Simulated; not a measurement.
Species: Hs3+. Configuration: [Rn] 5f14 6d3 7s1 7p1 (not the ground configuration). All-electron calculation, scalar-relativistic Kohn-Sham, BLYP, spin-unpolarised, spherical densities, finite nucleus; Fermi nuclear charge, rms radius 5.97 fm (estimated from 0.836 A^(1/3) + 0.57 fm). Program: a radial shooting solver on a logarithmic mesh with Libxc functionals.

Unscreened Slater integrals over Kohn-Sham orbitals (hartree).

integral      value
F0(7p,7p)   0.29721
F2(7p,7p)   0.16534
F0(7p,7s)   0.32951
G1(7p,7s)   0.17942
F0(7p,6d)   0.35079
F2(7p,6d)   0.13837
G1(7p,6d)  0.067342
G3(7p,6d)  0.055381
F0(7p,5f)   0.38368
F2(7p,5f)  0.065549
G2(7p,5f)  0.016344
G4(7p,5f)  0.014912
F0(7s,7s)   0.38510
F0(7s,6d)   0.42802
G2(7s,6d)   0.15102
F0(7s,5f)   0.48654
G3(7s,5f)  0.025403
F0(6d,6d)   0.51012
F2(6d,6d)   0.27552
F4(6d,6d)   0.18582
F0(6d,5f)   0.63128
F2(6d,5f)   0.19461
F4(6d,5f)  0.098545
G1(6d,5f)  0.073138
G3(6d,5f)  0.063975
G5(6d,5f)  0.051086
F0(5f,5f)    1.1325
F2(5f,5f)   0.57452
F4(5f,5f)   0.38136
F6(5f,5f)   0.28265

Derived for the open shells (J is the average intra-shell exchange parameter used in DFT+U). 6d: Racah B = F2/49 - 5 F4/441 = 0.003516 hartree, C = 35 F4/441 = 0.01475 hartree, C/B = 4.19, F4/F2 = 0.674, J = (F2 + F4)/14 = 0.03295 hartree. 7p: J = F2/5 = 0.03307 hartree.

Cost: the run behind this took 0.26 s of wall time on one thread (processor not recorded).
